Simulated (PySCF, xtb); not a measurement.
C3H6BNO2, SMILES O1C/C(=N\C)B1O. The values are those of a single conformer.

Harmonic wavenumbers (cm⁻¹) from GFN2-xTB in xtb 6.7.1 at its own minimum, in rising order: 116, 138, 162, 182, 289, 385, 522, 548, 599, 609, 733, 907, 914, 968, 1026, 1060, 1066, 1112, 1114, 1146, 1222, 1378, 1403, 1442, 1458, 1466, 1792, 2914, 2941, 2953, 2990, 3005, 3592.

Question: What does PBE0-D3(BJ)/def2-SVP (PySCF) give at its own minimum? (Estimate from the structure and the level; the computed values follow.)

Answer: 142, 161, 183, 190, 312, 400, 532, 542, 640, 653, 738, 953, 974, 1004, 1040, 1080, 1109, 1158, 1173, 1214, 1340, 1407, 1451, 1465, 1469, 1568, 1862, 3003, 3060, 3108, 3129, 3130, 3893. Paired by order, the mean absolute difference is 59 cm⁻¹ and the zero-point energies are 60.3 and 63.0 kcal/mol.
